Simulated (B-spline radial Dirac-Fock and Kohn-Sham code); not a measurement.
Electron momentum distribution of Ac⁵⁸⁺: Compton profiles

System: Ac⁵⁸⁺, 1s2 2s2 2p6 3s2 3p6 3d10 4s2 4p1.

Input file task.json (cfg lists n, l and occupation; rrms is the nuclear radius in fm):

```json
{"items": [{
  "Z": 89,
  "q": 58,
  "cfg": [[1, 0, 2], [2, 0, 2], [2, 1, 6], [3, 0, 2], [3, 1, 6], [3, 2, 10], [4, 0, 2], [4, 1, 1]],
  "A": 227,
  "rrms": 5.6697,
  "do": ["scatter"],
  "s": [0.0, 0.08, 0.1, 0.13, 0.16, 0.19, 0.24, 0.29, 0.37, 0.45, 0.56, 0.69, 0.86, 1.07, 1.32, 1.64, 2.03, 2.51, 3.12, 3.86, 4.78, 5.93, 7.34],
  "pz": [0, 0.1, 0.2, 0.3, 0.4, 0.5, 0.6, 0.8, 1.0, 1.2, 1.4, 1.6, 1.8, 2.0, 2.5, 3.0, 4.0, 5.0, 7.0, 10.0, 15.0, 20.0, 30.0, 40.0, 60.0, 100.0],
  "hv_scatter": [1000, 2000, 5000, 8047.8, 20000, 50000, 100000, 500000]
}]}
```

Launch: `python xray_run.py task.json out`

These are calculated numbers from an atomic code on a B-spline grid; the model is the impulse approximation on relativistic Hartree-Fock (Dirac-Fock) wave functions, averaged over the configuration. pz is in atomic units of momentum; subshell profiles are per electron, for a selection of subshells; open shells are spread over both j values by their weights.

| pz | J total | J 1s1/2 | J 2p1/2 | J 3s1/2 | J 4p3/2 |
| --- | --- | --- | --- | --- | --- |
| 0 | 1.018 | 0.00782 | 0.0135 | 0.0592 | 0.0675 |
| 0.4 | 1.016 | 0.00782 | 0.0135 | 0.0591 | 0.0675 |
| 0.5 | 1.015 | 0.00782 | 0.0135 | 0.0590 | 0.0675 |
| 0.6 | 1.013 | 0.00782 | 0.0135 | 0.0589 | 0.0675 |
| 0.8 | 1.009 | 0.00782 | 0.0135 | 0.0586 | 0.0675 |
| 1 | 1.004 | 0.00782 | 0.0135 | 0.0582 | 0.0674 |
| 1.2 | 0.9984 | 0.00782 | 0.0135 | 0.0578 | 0.0673 |
| 1.4 | 0.9915 | 0.00782 | 0.0135 | 0.0573 | 0.0672 |
| 1.6 | 0.9838 | 0.00781 | 0.0135 | 0.0567 | 0.0670 |
| 1.8 | 0.9753 | 0.00781 | 0.0135 | 0.0560 | 0.0668 |
| 2 | 0.9661 | 0.00781 | 0.0135 | 0.0553 | 0.0664 |
| 2.5 | 0.9403 | 0.00781 | 0.0135 | 0.0532 | 0.0650 |
| 3 | 0.9119 | 0.00780 | 0.0135 | 0.0507 | 0.0628 |
| 4 | 0.8518 | 0.00778 | 0.0135 | 0.0450 | 0.0555 |
| 5 | 0.7939 | 0.00776 | 0.0134 | 0.0387 | 0.0452 |
| 7 | 0.6971 | 0.00771 | 0.0134 | 0.0260 | 0.0233 |
| 10 | 0.5779 | 0.00759 | 0.0132 | 0.0122 | 0.00832 |
| 15 | 0.3827 | 0.00732 | 0.0125 | 0.00503 | 0.00655 |
| 20 | 0.2420 | 0.00696 | 0.0113 | 0.00475 | 0.00246 |
| 30 | 0.1060 | 0.00607 | 0.00779 | 0.00215 | 0.000553 |
| 40 | 0.05217 | 0.00509 | 0.00467 | 0.000490 | 0.000461 |
| 60 | 0.01754 | 0.00329 | 0.00146 | 0.000153 | 0.000126 |
| 100 | 0.004147 | 0.00123 | 0.000183 | 8.18e-05 | 8.47e-06 |

J(0) = 1.018. The 4s1/2 subshell gives the largest part, 20 %.

Mean momentum ⟨p⟩ by subshell (a.u.): 1s1/2 105, 2s1/2 37.3, 2p1/2 48.5, 2p3/2 39.9, 3s1/2 19.1, 3p1/2 22.6, 3p3/2 20.1, 3d3/2 24.0, 3d5/2 23.2, 4s1/2 12.0, 4p1/2 13.4, 4p3/2 12.5.
